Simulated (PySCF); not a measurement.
# W(THF)(CO)5: 2 charge schemes on one density

Species: W(THF)(CO)5, C₉H₈O₆W (singlet state).
Cartesian coordinates in Å at the PBE0-D3(BJ)/def2-SVP level; atoms count from 1:
```xyz
24
C9H8O6W angstrom
W     -0.1507    0.2846   -1.7530
O      0.0360   -0.0807    0.4879
C      1.1205    0.3898    1.2950
C      0.6615    0.1759    2.7262
C     -0.2382   -1.0501    2.5963
C     -0.9253   -0.8018    1.2662
H      1.3104    1.4423    1.0393
H      2.0207   -0.1989    1.0486
H      1.5028    0.0292    3.4173
H      0.0814    1.0440    3.0768
H      0.3656   -1.9700    2.5503
H     -0.9542   -1.1556    3.4230
H     -1.1908   -1.7186    0.7204
H     -1.8308   -0.1795    1.3694
C     -0.3212    0.5934   -3.7008
O     -0.4224    0.7711   -4.8361
C      1.8334   -0.1936   -2.0378
O      2.9326   -0.4476   -2.2440
C     -2.1385    0.7859   -1.5388
O     -3.2457    1.0766   -1.4700
C      0.3744    2.2652   -1.5449
O      0.6691    3.3727   -1.4900
C     -0.6757   -1.6781   -2.0936
O     -0.9726   -2.7566   -2.3477
```

Density: PBE0/pcSseg-1 (def2-TZVP on W) (PySCF); schemes: Mulliken and ESP-fitted. Geometry: PBE0-D3(BJ)/def2-SVP; no solvent, vibrations or thermal averaging. Atoms past krypton carry effective core potentials; spin–orbit coupling is left out.

Task: Tabulate the Mulliken and ESP-fitted charges.

Result: In e; atoms taken as equivalent share a row and are averaged (×n: the atom named and its like, n in all):

```tsv
atom	environment	Mulliken	ESP-fitted
W1	tungsten bonded to 5 C and O	-0.179	-2.108
O2	oxygen bonded to 2 C and W	-0.670	+0.312
C3/C6	carbon bonded to C, O and 2 H	+0.097	-0.046
C4/C5	carbon bonded to 2 C and 2 H	-0.264	-0.158
H7/H8/H13/H14	hydrogen on C3	+0.144	+0.085
H9/H10/H11/H12	hydrogen on C4	+0.143	+0.087
C15	carbon bonded to O and W	+0.272	+0.599
O16	oxygen bonded to C	-0.275	-0.343
C17/C19/C21/C23	carbon bonded to O and W	+0.242	+0.616
O18/O20/O22/O24	oxygen bonded to C	-0.232	-0.300
```

Mean size of the charges over all atoms: ESP-fitted 0.338 e, Mulliken 0.215 e. Each set sums to the total charge, 0, to within 0.001 e. The ESP scheme is a least-squares fit of atom-centred charges to the potential on four shells outside the van der Waals surface, with the total charge fixed.

Some averages cover members that differ in this geometry: C17/C19/C21/C23, ESP-fitted +0.598 to +0.634 e.

Lowest charge. The schemes don't all agree: Mulliken O2 (-0.670); ESP-fitted W1 (-2.108).

Highest charge. The schemes don't all agree: Mulliken C15 (+0.272); ESP-fitted C17/C19/C21/C23 (+0.616).

Task: Sum the charges by element, for elements with more than one atom.

Result: 
| element | atoms | Mulliken | ESP-fitted |
| --- | --- | --- | --- |
| O | 6 | -1.873 | -1.232 |
| C | 9 | +0.905 | +2.655 |
| H | 8 | +1.148 | +0.686 |

Time and hardware: the PBE0/pcSseg-1 W:def2-TZVP NMR shielding run behind this (24 atoms in its input) took 1.9 min of wall time on 2 threads of AMD EPYC 7B13, with a peak memory of 2.6 GiB. The host was shared with other jobs, which can slow a run.
